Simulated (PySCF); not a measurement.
$^{29}$Si chemical shifts

- GFN2-xTB geometry
- shielding tensors at PBE0/pcSseg-1 (GIAO)
- program: PySCF 2.14
- relativity neglected, one averaged value for each set of equivalent atoms, no solvent, one computed conformer

Shieldings were converted by a linear fit to measured shifts: $^{29}$Si (scatter 8.9 ppm rms, 25.8 ppm with the 6 outliers that the fit left out vs TMS, solution or neat liquid). A few per cent of atoms miss by over 2 rms, more outside the fitted compound classes.

Q: Give the $^{29}$Si shifts of `CC#C[SiH](C#CC)OC`, `C#C[Si@@H]([SiH2]CCl)C1CC1`, `F[C@@H]1CC[SiH2][SiH2][Si@H]1P`, `P[SiH2]S[SiH2]C1CC1`, `F[C@H]1[SiH2]C[Si@@H](P)C[SiH2]1`, `CC1=C[Si@](F)(P)CC1`.

A: 
| compound | environment | δ (ppm) |
| --- | --- | --- |
| CC#C[SiH](C#CC)OC | silicon bonded to 2 C, O, H | -61.2 |
| [CH:1]#[C:2][Si@@H:3]([SiH2:4][CH2:5][Cl:6])[CH:7]1[CH2:8][CH2:9]1 | Si3: silicon bonded to 2 C, Si, H | -53.7 |
| [CH:1]#[C:2][Si@@H:3]([SiH2:4][CH2:5][Cl:6])[CH:7]1[CH2:8][CH2:9]1 | Si4: silicon bonded to C, Si, 2 H | -62.9 |
| [F:1][C@@H:2]1[CH2:3][CH2:4][SiH2:5][SiH2:6][Si@H:7]1[PH2:8] | Si7: silicon bonded to C, P, Si, H, in a 6-membered ring | -53.5 |
| [F:1][C@@H:2]1[CH2:3][CH2:4][SiH2:5][SiH2:6][Si@H:7]1[PH2:8] | Si5: silicon bonded to C, Si, 2 H, in a 6-membered ring | -72.5 |
| [F:1][C@@H:2]1[CH2:3][CH2:4][SiH2:5][SiH2:6][Si@H:7]1[PH2:8] | Si6: silicon bonded to 2 Si, 2 H, in a 6-membered ring | -109.1 |
| [PH2:1][SiH2:2][S:3][SiH2:4][CH:5]1[CH2:6][CH2:7]1 | Si4: silicon bonded to C, S, 2 H | -20.6 |
| [PH2:1][SiH2:2][S:3][SiH2:4][CH:5]1[CH2:6][CH2:7]1 | Si2: silicon bonded to P, S, 2 H | -33.8 |
| [F:1][C@H:2]1[SiH2:3][CH2:4][Si@@H:5]([PH2:6])[CH2:7][SiH2:8]1 | Si5: silicon bonded to 2 C, P, H, in a 6-membered ring | -22.9 |
| [F:1][C@H:2]1[SiH2:3][CH2:4][Si@@H:5]([PH2:6])[CH2:7][SiH2:8]1 | Si3/8: silicon bonded to 2 C, 2 H, in a 6-membered ring (×2) | -45.6 |
| CC1=C[Si@](F)(P)CC1 | silicon bonded to 2 C, F, P, in a 5-membered ring | 43.0 |

Run times: 6 timed runs behind this (PBE0/pcSseg-1 NMR shielding; inputs of 18 to 20 atoms) needed 48 s to 2.5 min of wall time each (median 88 s), on one thread of Arm Neoverse N1 or Intel Xeon at 2.5 GHz (where recorded). Some hosts were shared with other jobs, which can slow a run.
